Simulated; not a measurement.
Reactions of `COB(F)[CH2][AlH2]`.

Isolated molecules relaxed with PBE0-D4/def2-TZVP; ΔE leaves out vibrations. CCSD(T)/CBS adds triple-zeta CCSD(T) − MP2 to the extrapolated MP2 energy (def2 sets, frozen cores). This one scheme is used for every species. One conformer a species, not always the lowest. Close contacts that the SMILES don't draw, and that count in the energies: H···Al 1.95 Å in `CB[NH][AlH2]`.

| reaction | CCSD(T)/CBS(def2) (eV) |
| --- | --- |
| `COB(F)[CH2][AlH2]` + HCl → `[AlH2][CH2]Cl` + `COBF` | 1.04 |
| `COB(F)[CH2][AlH2]` + `CC(O)O` → `CC(O)[O][AlH2]` + `COB(C)F` | ? |
| `COB(F)[CH2][AlH2]` + `N[SiH2]S` → `N[SiH2][S][AlH2]` + `COB(C)F` | ? |
| `COB(F)[CH2][AlH2]` + `C=C(N)[SiH3]` → `C=C([SiH3])[NH][AlH2]` + `COB(C)F` | -0.87 |
| `COB(F)[CH2][AlH2]` + NH₃ → `COB(N)F` + `[CH3][AlH2]` | -0.75 |
| `COB(F)[CH2][AlH2]` + H₂O → `COB(O)F` + `[CH3][AlH2]` | ? |
| `COB(F)[CH2][AlH2]` + `CBN` → `CB[NH][AlH2]` + `COB(C)F` | -0.62 |
| `COB(F)[CH2][AlH2]` + `N=C[SiH3]` → `[AlH2]/[N]=C\[SiH3]` + `COB(C)F` | -0.66 |
| `COB(F)[CH2][AlH2]` + `NC[SiH2]N` → `NC[SiH2][NH][AlH2]` + `COB(C)F` | -0.92 |
| `COB(F)[CH2][AlH2]` + BH₃ → `BB(F)OC` + `[CH3][AlH2]` | 0.50 |

Question: Fill in the missing values. (Estimate.)

Answer: the program gave: `COB(F)[CH2][AlH2]` + `CC(O)O` → `CC(O)[O][AlH2]` + `COB(C)F`: -1.21 eV; `COB(F)[CH2][AlH2]` + `N[SiH2]S` → `N[SiH2][S][AlH2]` + `COB(C)F`: -1.18 eV; `COB(F)[CH2][AlH2]` + H₂O → `COB(O)F` + `[CH3][AlH2]`: -0.98 eV.

Largest T1 diagnostic: 0.015, for `[AlH2]/[N]=C\[SiH3]`.

Wall-clock times of runs on species here (2 to 14 atoms): PBE0-D4/def2-TZVP relaxation (24 runs), 0.65 s to 3.4 min each on 2 to 4 threads, plus one NVIDIA H100 GPU for one of the runs; PBE0-D4/def2-TZVP vibrational analysis (19 runs), 0.8 s to 3.6 min each on 2 to 4 threads. They ran on various AMD EPYC and Arm Neoverse processors (where recorded). Some hosts and some GPUs were shared with other jobs. The program was a development build.
